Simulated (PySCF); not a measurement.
## Nuclear quadrupole coupling in `COCc1cncn1[SiH3]`

Species: C5H10N2OSi.
Numbering: `[CH3:1][O:2][CH2:3][c:4]1[cH:5][n:6][cH:7][n:8]1[SiH3:9]` (hydrogens: H10, H11, H12 on C1; H13, H14 on C3; H15 on C5; H16 on C7; H17, H18, H19 on Si9)

Structure used (PBE0-D3(BJ)/def2-SVP), in Å, numbered top down from 1:
```
atom  x, y, z in Å
C1    -1.5078    0.0260    0.3237
O2    -0.6174   -0.5227   -0.6100
C3    -0.3938    0.2952   -1.7343
C4     0.4459    1.4754   -1.3885
C5     0.3975    2.8070   -1.7209
N6     1.4428    3.4825   -1.1503
C7     2.1066    2.5825   -0.4765
N8     1.5586    1.3266   -0.5764
Si9    2.0996   -0.1422    0.2874
H10   -2.5172    0.1484   -0.1117
H11   -1.1682    1.0112    0.6937
H12   -1.5702   -0.6707    1.1702
H13    0.1156   -0.3506   -2.4690
H14   -1.3421    0.6326   -2.1920
H15   -0.3371    3.3076   -2.3515
H16    3.0024    2.7692    0.1176
H17    3.4830    0.2125    0.7190
H18    2.1399   -1.2981   -0.6440
H19    1.2733   -0.4141    1.4933
```

Field gradients from the PBE0/pcSseg-1 density (PySCF, non-relativistic), principal values in atomic units, ordered |Vxx| ≤ |Vyy| ≤ |Vzz|:

| atom | Vxx | Vyy | Vzz |
| --- | --- | --- | --- |
| O2 | -0.0447 | -1.9173 | 1.9620 |
| N6 | 0.4264 | 0.5338 | -0.9603 |
| N8 | 0.0662 | 0.3354 | -0.4015 |

Question: Find the asymmetry η = (Vxx − Vyy)/Vzz and the couplings χ = eQV/h (234.96 MHz × Q in barn × V in au), with Q(17O) = −0.0256 b, Q(14N) = 0.02044 b.

Answer: 
```
atom             environment  nucleus     η  χzz (MHz)  χxx (MHz)  χyy (MHz)
  O2            ether oxygen      17O  0.95     -11.80       0.27      11.53
  N6  pyridine-type nitrogen      14N  0.11     -4.612      2.048      2.564
  N8   pyrrole-type nitrogen      14N  0.67     -1.928      0.318      1.611
```

At O2 η is above 0.9: Vyy and Vzz are nearly equal in size and opposite in sign, so a small change could swap them and flip the sign of χzz. 

Question: What is Vzz at N8 in SI units (1 au = 9.71736 × 10²¹ V/m²)?

Answer: -0.4015 au = -3.902 × 10²¹ V/m².

Question: And the gradient at the other heavy atoms, for which no coupling is worked out here?

Answer: 
```csv
atom,environment,Vzz (au),η
C1,methoxy carbon,0.383,0.07
C3,sp3 carbon bound to oxygen,0.358,0.30
C4,substituted aromatic carbon,-0.234,0.66
C5,aromatic CH next to a ring nitrogen,-0.160,0.78
C7,aromatic CH next to a ring nitrogen,-0.238,0.08
Si9,SiH3 silicon,0.557,0.18
```

Were the hydrogens deuterons (Q(2H) = 0.00286 b), χzz would run from 93 kHz (H17) to 209 kHz (H15).

One conformer (not necessarily the lowest) at the PBE0-D3(BJ)/def2-SVP geometry, without solvent, vibrations or thermal averaging. These gradients aren't converged with respect to the basis.

The run behind these numbers computed NMR shieldings as well. The run took 83 s of wall time (with the writing of density and orbital grids) on one thread of an Arm Neoverse N1, shared host, and the process peaked at 0.98 GiB of memory.
